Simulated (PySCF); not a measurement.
**Ions at one geometry of Y(CH3)3**

PySCF 2.14.0, RKS PBE0, Y def2-SVP with ECP28, C def2-SVP, H def2-SVP; non-relativistic Hamiltonian with scalar-relativistic core potentials where named; density fitting; no spin-orbit coupling; singlets restricted, open shells unrestricted. The geometry is relaxed for charge 0, singlet, vacuum:

```xyz
13

Y     0.0000    0.0000   -0.6882
C     2.2227   -0.0089    0.0423
H     2.9544    0.3583   -0.7053
H     2.3360    0.6543    0.9225
H     2.5722   -1.0112    0.3572
C    -1.1037    1.9294    0.0423
H    -1.7875    2.3794   -0.7053
H    -1.7347    1.6959    0.9225
H    -0.4104    2.7331    0.3572
C    -1.1191   -1.9205    0.0423
H    -1.1669   -2.7377   -0.7053
H    -0.6013   -2.3502    0.9225
H    -2.1618   -1.7220    0.3572
```

Energies count from the relaxed state; an electron taken off or put on is at rest in vacuum. Charges and spins are Mulliken's.

| state | energy (eV) | spin squared | charge on Y1 (e) | spin on Y1 (e) | dipole about the centre of mass (D) |
| --- | --- | --- | --- | --- | --- |
| charge 0, singlet, vacuum | 0.00 | 0.00 | 1.10 | 0.00 | 3.89 |
| charge +1, doublet, vacuum | 8.14 | 0.76 | 1.19 | 0.14 | 2.43 |

Task: What does the state charge -1, doublet, vacuum give?

Result: energy (eV) -0.49, spin squared 0.75, charge on Y1 (e) 0.42, spin on Y1 (e) 1.00, dipole about the centre of mass (D) 3.49.

With an electron taken off (doublet) the charges change, summed by element, by Y +0.09 e, C +0.21 e, H +0.70 e. The vertical ionisation energy is 8.14 eV, against −ε(HOMO) = 6.24 eV of the relaxed state. The level lies 1.9 eV too high, as is usual for semilocal functionals and global hybrids, which keep a self-interaction error.

With an electron put on (doublet) the charges change, summed by element, by Y -0.68 e, C +0.04 e, H -0.36 e. The vertical electron affinity is 0.49 eV, against −ε(LUMO) = 1.66 eV of the relaxed state. The basis has no diffuse functions, which an added electron needs. The added electron's level lies above zero.

Open shells may have lower solutions than those found.

Cost: 4 timed runs behind this (inputs of 13 atoms) needed 6.7 s to 2.3 min of wall time each, on 2 threads of AMD EPYC 7R43 (Zen 3). The hosts were shared, so the times are rough.
